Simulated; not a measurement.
C2H5GeN can be A, `[CH3][GeH2][C]#N`, or B, `C1=[N][GeH2][CH2]1`.

Gas-phase electronic energies from the program, PBE0-D4/def2-TZVP geometries. CBS: MP2 limit from def2 TZ/QZ plus the TZ coupled-cluster correction, frozen cores. Functionals use def2-TZVPP. For Ge outer-core shells are correlated without core-valence functions, which leaves a few kJ/mol of doubt a bond. Scalar relativity is left out up to krypton.

Which is lower in electronic energy at CCSD(T)/CBS, and by how much? (An estimate is asked.)

Computed: A, by 26.3 kcal/mol.

Give E(B) − E(A) in kcal/mol with CCSD/def2-TZVPP, MP2/def2-TZVPP, PBE0-D4, CCSD(T)/def2-SVP, HF/def2-TZVPP, PBE-D4, BLYP-D4. (Best estimate.)

The program gave: CCSD/def2-TZVPP 29.2, MP2/def2-TZVPP 29.2, PBE0-D4 20.8, CCSD(T)/def2-SVP 29.6, HF/def2-TZVPP 33.6, PBE-D4 20.5, BLYP-D4 26.6. None reverses the order clearly.

Does the order hold for the free energy at 298.15 K (harmonic terms from PBE0-D4)? (An estimate is asked.)

Computed: Yes: G(B) − G(A) = +28.7 kcal/mol.

Largest T1 diagnostic: 0.013.

The D4 term adds −0.8 kcal/mol with B3LYP and −0.4 kcal/mol with PBE0; it sums over pairs of atoms, weighted by their polarisabilities, and B3LYP, whose exchange is more repulsive, gets the larger term. At CCSD(T), def2-SVP lies +3.3 kcal/mol from the extrapolated value and def2-TZVPP +1.9 kcal/mol.

B3LYP here is the variant with VWN-RPA as its local correlation; programs differ in this.

Wall times of runs on species here (9 atoms): BLYP-D4/def2-TZVPP single point (2 runs), 2.6 to 3 s each; PBE0-D4/def2-TZVPP single point (2 runs), 4 to 4.7 s each; PBE0-D4/def2-TZVP relaxation (2 runs), 23 to 34 s each; PBE0-D4/def2-TZVP vibrational analysis (2 runs), 3.1 to 4.5 min each. They ran on 2 threads of Arm Neoverse V1 (where recorded). Some hosts were shared, so the times are rough. The program was a development build.
